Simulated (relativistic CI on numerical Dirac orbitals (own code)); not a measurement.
# Radial parameters of Ts⁹⁸⁺

Computed by Dirac-Coulomb-Breit CI, KLI orbitals optimised for each configuration, model QED, unscaled Slater integrals (own radial code, finite nucleus).

Slater integrals F^k, G^k are unscaled and averaged over j, outside the closed core [Ne]; ζ comes from projecting the Hamiltonian with its Breit term on Σ l·s of the shell.

- 3s2 3p6 3d: ζ(3d) = 2.0582e+06 cm⁻¹; <r>(3d) = 0.09493, <r^2>(3d) = 0.01043 (bohr units).
- 3s2 3p5 3d2: ζ(3p) = 2.0289e+07, F^2(3d,3d) = 1.0735e+06, F^4(3d,3d) = 693350, F^2(3p,3d) = 942910, G^1(3p,3d) = 1.0059e+06, G^3(3p,3d) = 665020, ζ(3d) = 2.0509e+06 cm⁻¹; <r>(3p) = 0.1011, <r^2>(3p) = 0.01211, <r>(3d) = 0.09495, <r^2>(3d) = 0.01044 (bohr units).
- 3s 3p6 3d2: F^2(3d,3d) = 1.0735e+06, F^4(3d,3d) = 693370, G^2(3s,3d) = 882920, ζ(3d) = 2.0587e+06 cm⁻¹; <r>(3s) = 0.09453, <r^2>(3s) = 0.01039, <r>(3d) = 0.09495, <r^2>(3d) = 0.01044 (bohr units).

Question: Give the Racah parameters of the d shell in 3s2 3p5 3d2.

Answer: B = F²/49 − 5F⁴/441 = 14047 cm⁻¹ and C = 35F⁴/441 = 55027 cm⁻¹.

Averages of the first 10 configurations, taken without configuration mixing, which lowers the lowest level and can move excited configurations by several eV; other configurations of the list can lie among them:

```tsv
Configuration	Parity	States	Average energy above the lowest level (eV)
3s2 3p6 3d	even	10	385.0
3s2 3p5 3d2	odd	270	2520.0
3s 3p6 3d2	even	90	5466.0
3s2 3p6 4s	even	2	5588.9
3s2 3p6 4p	odd	6	6733.9
3s2 3p6 4d	even	10	7596.2
3s2 3p5 3d 4s	odd	120	7709.3
3s2 3p6 4f	odd	14	7933.8
3s2 3p5 3d 4p	even	360	8854.9
3p6 3d3	even	120	10569.7
```

The calculation behind this took 0.51 s of wall time on one thread of Arm Neoverse V2. The host was shared, so the time is rough.
